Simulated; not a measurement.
Reactions of GeH6O2Si (`O[SiH2][GeH2][OH]`).

Isolated molecules relaxed with PBE0-D4/def2-TZVP; ΔE leaves out vibrations. CCSD(T)/CBS adds triple-zeta CCSD(T) − MP2 to the extrapolated MP2 energy (def2 sets, frozen cores). This one scheme is used for every species. Open shells (•) are unrestricted, without spin–orbit coupling. For Ge outer-core shells are correlated without core-valence functions, which leaves a few kJ/mol of doubt a bond. Scalar relativity is left out up to krypton. Each species was taken in one conformer, which may not be the lowest.

Problem. Order these by ΔE at CCSD(T)/CBS, lowest first. (An estimate is asked.)
A. `O[SiH2][GeH2][OH]` + `N[SiH](O)F` → `[OH][GeH2][NH][SiH](O)F` + `O[SiH3]`
B. `O[SiH2][GeH2][OH]` + NH₃ → `[NH2][GeH2][SiH2]O` + H₂O
C. `O[SiH2][GeH2][OH]` + `[SiH3][NH][GeH3]` → `O[SiH2]N[SiH3]` + `[OH][GeH2][GeH3]`
D. `O[SiH2][GeH2][OH]` + `CC(C)CF` → `C[SiH2][GeH2][OH]` + `CC(O)CF`
E. `O[SiH2][GeH2][OH]` + `COB(F)F` → `O[SiH2]B(F)F` + `C[O][GeH2][OH]`
F. `O[SiH2][GeH2][OH]` + `[CH3]`• → `O[SiH][GeH2][OH]`• + CH₄
G. `O[SiH2][GeH2][OH]` → `[OH][GeH2]`• + `O[SiH2]`•

Solution. C (-93.7 kJ/mol), F (-81.8 kJ/mol), A (-35.4 kJ/mol), B (+11.1 kJ/mol), D (+109.7 kJ/mol), E (+123.4 kJ/mol), G (+317.8 kJ/mol).

Largest T1 diagnostic: 0.015, for `O[SiH2]`•.

Wall-clock times of runs on species here: PBE0-D4/def2-TZVP vibrational analysis (17 runs), 0.8 s to 5.6 min each. They ran on 2 to 4 threads of various AMD EPYC, Arm Neoverse and Intel Xeon processors (where recorded). Some shared hosts; development build.
